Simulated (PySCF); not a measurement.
CH4O3, SMILES C(O)(O)O. Atoms are numbered in the order given.

```xyz
8

O     -0.1606     0.7062     1.0927
C      0.3448     0.0213     0.0000
O     -0.0352    -1.3245     0.0000
O     -0.1606     0.7062    -1.0927
H      0.1658     0.2476     1.8780
H      1.4572    -0.0077     0.0000
H     -1.0069    -1.3180     0.0000
H      0.1658     0.2476    -1.8780
```

Coordinates come from a r2SCAN-D4/def2-SVP optimisation. One conformer was computed; it need not be the lowest.

The numbers are results of ωB97X/def2-TZVPD (PySCF), not measurements.

Mulliken values depend strongly on the basis, most of all with diffuse functions as here. ESP charges are fitted to the potential on shells at 1.4 to 2.0 van der Waals radii. Atomic charges (e):

```
atom  meta-Löwdin    IAO  ESP fit  Mulliken
----  -----------  -----  -------  --------
O1          -0.52  -0.55      [?]     -0.47
C2           0.48   0.48      [?]      0.23
O3          -0.55  -0.58      [?]     -0.48
O4          -0.52  -0.55      [?]     -0.47
H5           0.34   0.37      [?]      0.35
H6           0.08   0.12      [?]      0.16
H7           0.33   0.36      [?]      0.32
H8           0.34   0.37      [?]      0.35
```

Some entries are withheld; supply them. (An estimate is asked for; the answer gives what the named calculation found.)


- O1, ESP fit: -0.54
- C2, ESP fit: 0.47
- O3, ESP fit: -0.65
- O4, ESP fit: -0.54
- H5, ESP fit: 0.38
- H6, ESP fit: 0.07
- H7, ESP fit: 0.42
- H8, ESP fit: 0.38
